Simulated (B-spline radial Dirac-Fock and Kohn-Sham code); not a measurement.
# X-ray emission lines of Md³⁺

System: mendelevium as Md³⁺, [Rn] 5f10 6d2 (not the ground configuration).

Input of the calculation (task.json; shells as n, l, electrons):

```json
{"items": [{
  "Z": 101,
  "q": 3,
  "cfg": [[1, 0, 2], [2, 0, 2], [2, 1, 6], [3, 0, 2], [3, 1, 6], [3, 2, 10], [4, 0, 2], [4, 1, 6], [4, 2, 10], [4, 3, 14], [5, 0, 2], [5, 1, 6], [5, 2, 10], [5, 3, 10], [6, 0, 2], [6, 1, 6], [6, 2, 2]],
  "A": 258,
  "rrms": 5.8921,
  "do": ["binding"]
}]}
```

Command: `python xray_run.py task.json out`

These are calculated numbers from a B-spline atomic structure program; the model is Dirac-Fock ΔSCF + Breit + QED. A line energy is the difference of two single-hole energies; the list is a selection of electric-dipole transitions between resolved j subshells. The model has no electron correlation.

| line | energy (eV) | wavelength (Å) |
| --- | --- | --- |
| Kβ2' | 144091.0 | 0.086046 |
| Kβ2'' | 143693.3 | 0.086284 |
| Kβ1 | 139956.8 | 0.088587 |
| Kβ3 | 138510.5 | 0.089512 |
| Kα1 | 124165.1 | 0.099854 |
| Kα2 | 118082.9 | 0.10500 |
| Lγ4 | 28110.5 | 0.44106 |
| Lγ6 | 27279.6 | 0.45449 |
| Lγ3 | 26967.5 | 0.45975 |
| Lγ2 | 26569.8 | 0.46664 |
| Lγ1 | 26326.9 | 0.47094 |
| Lγ5 | 25406.6 | 0.48800 |
| Lβ3 | 22833.4 | 0.54300 |
| Lβ1 | 22545.0 | 0.54994 |
| Lβ4 | 21387.1 | 0.57972 |
| Lβ5 | 21212.9 | 0.58448 |
| Lβ7 | 20880.0 | 0.59379 |
| Lβ2 | 20314.9 | 0.61031 |
| Lβ15 | 20244.7 | 0.61243 |
| Lη | 19990.0 | 0.62023 |
